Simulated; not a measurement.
Results of a calculation; reference values are marked as such.
Q: Ionisation of U+, [Rn] 5f3 7s2, to U2+, [Rn] 5f4, under several functionals. Scalar-relativistic Kohn-Sham, spin-polarised, spherical densities, point nucleus; open shells are filled with parallel spins first (spin-orbit coupling, left out, can overturn this in heavy ions); a radial shooting solver on a logarithmic mesh with Libxc functionals. Known Delta-SCF values: SOGGA 11.085 eV; exchange-only B88 11.102 eV; PBEsol 11.230 eV. What does PBE give, and what is its highest occupied eigenvalue?

A: 11.283 eV by Delta-SCF; the 7s eigenvalue is -9.747 eV. NIST: 11.6 eV (measured).

Cost: 20 timed runs behind this needed 0.45 to 0.5 s of wall time each (median 0.47 s), on one thread (processor not recorded).
